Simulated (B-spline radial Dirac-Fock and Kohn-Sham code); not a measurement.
# Scattering functions of Po

System: the free polonium atom in the configuration [Xe] 4f14 5d10 6s2 6p4.

Input of the calculation (task.json; shells as n, l, electrons):

```json
{"items": [{
  "Z": 84,
  "q": 0,
  "cfg": [[1, 0, 2], [2, 0, 2], [2, 1, 6], [3, 0, 2], [3, 1, 6], [3, 2, 10], [4, 0, 2], [4, 1, 6], [4, 2, 10], [4, 3, 14], [5, 0, 2], [5, 1, 6], [5, 2, 10], [6, 0, 2], [6, 1, 4]],
  "A": 209,
  "rrms": 5.5628,
  "do": ["scatter"],
  "s": [0.0, 0.05, 0.1, 0.15, 0.2, 0.25, 0.3, 0.35, 0.4, 0.45, 0.5, 0.6, 0.7, 0.8, 0.9, 1.0, 1.1, 1.2, 1.4, 1.6, 1.8, 2.0, 2.5, 3.0, 3.5, 4.0, 5.0, 6.0],
  "pz": [0, 0.1, 0.2, 0.3, 0.4, 0.5, 0.6, 0.8, 1.0, 1.2, 1.4, 1.6, 1.8, 2.0, 2.5, 3.0, 4.0, 5.0, 7.0, 10.0, 15.0, 20.0, 30.0, 40.0, 60.0, 100.0],
  "hv_scatter": [1000, 2000, 5000, 8047.8, 10000, 17479.3, 20000, 30000, 50000, 100000, 200000, 500000, 1000000]
}]}
```

Command: `python xray_run.py task.json out`

Level of theory: relativistic Hartree-Fock (Dirac-Fock) wave functions, averaged over the configuration; an atomic code on a B-spline grid. f₀ is the Fourier transform of the spherical electron density, S the Waller-Hartree incoherent function, and s = sin θ/λ. The electron scattering factor follows from the Mott-Bethe formula f_e = 0.023934 Å⁻¹·(Z − f₀)/s².

| s (Å⁻¹) | f₀ | S | f_e (Å) | tabulated f₀ | tabulated S |
| --- | --- | --- | --- | --- | --- |
| 0 | 84.000 | 0.000 | – | 83.999 | 0.000 |
| 0.05 | 82.653 | 1.508 | 12.891 | 82.670 | 1.522 |
| 0.1 | 79.273 | 4.653 | 11.314 | 79.311 | 4.682 |
| 0.15 | 75.075 | 7.912 | 9.494 | 75.116 | 7.945 |
| 0.2 | 70.846 | 10.951 | 7.871 | 70.873 | 10.976 |
| 0.25 | 66.847 | 13.677 | 6.569 | 66.851 | 13.694 |
| 0.3 | 63.103 | 16.113 | 5.557 | 63.090 | 16.133 |
| 0.35 | 59.589 | 18.375 | 4.769 | 59.576 | 18.410 |
| 0.4 | 56.296 | 20.550 | 4.144 | 56.288 | 20.606 |
| 0.45 | 53.223 | 22.667 | 3.638 | 53.217 | 22.756 |
| 0.5 | 50.376 | 24.724 | 3.219 | 50.367 | 24.863 |
| 0.6 | 45.338 | 28.635 | 2.570 | 45.331 | 28.893 |
| 0.7 | 41.078 | 32.226 | 2.097 | 41.095 | 32.568 |
| 0.8 | 37.425 | 35.424 | 1.742 | 37.461 | 35.795 |
| 0.9 | 34.218 | 38.208 | 1.471 | 34.247 | 38.581 |
| 1 | 31.345 | 40.633 | 1.260 | 31.346 | 41.016 |
| 1.1 | 28.745 | 42.792 | 1.093 | 28.717 | 43.199 |
| 1.2 | 26.398 | 44.768 | 0.957 | 26.353 | 45.220 |
| 1.4 | 22.445 | 48.357 | 0.752 | 22.423 | 48.899 |
| 1.6 | 19.452 | 51.593 | 0.603 | 19.482 | 52.222 |
| 1.8 | 17.280 | 54.549 | 0.493 | 17.333 | 55.225 |
| 2 | 15.710 | 57.246 | 0.409 | 15.736 | 57.930 |
| 2.5 | 13.063 | 62.792 | 0.272 | 12.947 | 63.435 |
| 3 | 10.892 | 66.724 | 0.194 | 10.788 | 67.387 |
| 3.5 | 8.910 | 69.544 | 0.147 | 8.943 | 70.242 |
| 4 | 7.318 | 71.701 | 0.115 | 7.436 | 72.389 |
| 5 | 5.445 | 74.859 | 0.075 | 5.448 | 75.465 |
| 6 | 4.570 | 77.047 | 0.053 | 4.523 | 77.628 |

Tabulated f₀: the analytical fit of Waasmaier and Kirfel, Acta Cryst. A51, 416 (1995); tabulated S: Hubbell et al., J. Phys. Chem. Ref. Data 4, 471 (1975). These are calculations too.

f₀ starts at the number of electrons, 84, and has fallen to half at s ≈ 0.68 Å⁻¹. The sum of ⟨r²⟩ over the electrons is 76.76 bohr². It fixes the forward electron scattering factor, f_e(0) = (a₀/3)Σ⟨r²⟩ = 13.539 Å.
